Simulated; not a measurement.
The gradient vanishes at this geometry of NbF3Cl.

```xyz
5

Nb    -0.0272    -0.0470    -0.1377
Cl    -0.0509    -0.0878     2.1441
F      1.7298     0.1626    -0.7134
F     -0.7239     1.5796    -0.7130
F     -0.9278    -1.6075    -0.5800
```
Charge 0, spin multiplicity 2.

A frequency calculation with PBE0-D3(BJ)/def2-TZVP with def2 ECPs, unrestricted follows. What does it show?

First-order saddle, 154i cm⁻¹. Vibrational wavenumbers (cm⁻¹): 154i, 94, 127, 167, 194, 427, 659, 690, 727. The lowest imaginary mode moves mainly F5, F3, F4. Stepping along it and relaxing lowers the energy by 7.80 kJ/mol: the bonds are kept, in a shape that is four-coordinate with largest angles of 130° and 123° (that point against this one: sorted bond angles differing by up to 18°), and the point group is then Cs (minimum). The finite-difference Hessian keeps the D3 coordination weights fixed. At the final point <S²> = 0.75. Spin–orbit coupling is left out, which matters for heavy atoms. The multiplicity was held at 2; other spin states were not compared, and one may lie lower.
